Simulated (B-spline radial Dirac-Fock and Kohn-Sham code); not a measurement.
## Cm¹⁶⁺: scattering cross sections and density moments

System: the Cm¹⁶⁺ ion in the configuration [Xe] 4f14 5d10 6s2.

The run's input, task.json:

```json
{"items": [{
  "Z": 96,
  "q": 16,
  "cfg": [[1, 0, 2], [2, 0, 2], [2, 1, 6], [3, 0, 2], [3, 1, 6], [3, 2, 10], [4, 0, 2], [4, 1, 6], [4, 2, 10], [4, 3, 14], [5, 0, 2], [5, 1, 6], [5, 2, 10], [6, 0, 2]],
  "A": 247,
  "rrms": 5.8153,
  "do": ["scatter"],
  "s": [0.0, 0.05, 0.1, 0.15, 0.2, 0.25, 0.3, 0.35, 0.4, 0.45, 0.5, 0.6, 0.7, 0.8, 0.9, 1.0, 1.1, 1.2, 1.4, 1.6, 1.8, 2.0, 2.5, 3.0, 3.5, 4.0, 5.0, 6.0],
  "pz": [0, 0.1, 0.2, 0.3, 0.4, 0.5, 0.6, 0.8, 1.0, 1.2, 1.4, 1.6, 1.8, 2.0, 2.5, 3.0, 4.0, 5.0, 7.0, 10.0, 15.0, 20.0, 30.0, 40.0, 60.0, 100.0],
  "hv_scatter": [1000, 2000, 5000, 8047.8, 17479.3, 200000, 500000, 1000000]
}]}
```

Command: `python xray_run.py task.json out`

Calculated with an atomic code on a B-spline grid, using Dirac-Fock densities.

- Sum of ⟨r⟩: 28.47 bohr
- Sum of ⟨r²⟩: 17.68 bohr²
- Sum of ⟨1/r⟩: 839.41 per bohr
- Langevin diamagnetic susceptibility: -14.0 × 10⁻⁶ cm³/mol
- Lamb shielding (α²/3)Σ⟨1/r⟩: 14900 ppm

Coherent scattering is the Thomson cross section weighted by f₀², without anomalous dispersion; incoherent scattering is Klein-Nishina weighted by S. The Lamb formula is the non-relativistic shielding expression. Electron correlation is left out. A dash stands where the photon energy is too low for the impulse approximation behind that column.

```csv
hν (keV),coherent (b),incoherent (b),incoherent per electron (b)
1,4213,–,–
2,4086,1.003,0.0125
5,3399,4.329,0.0541
8.0478,2649,7.779,0.0972
17.4793,1334,16.36,0.205
200,33.35,29.17,0.365
500,6.250,22.30,0.279
1000,1.662,16.64,0.208
```

Incoherent scattering overtakes coherent scattering between 200 and 500 keV.
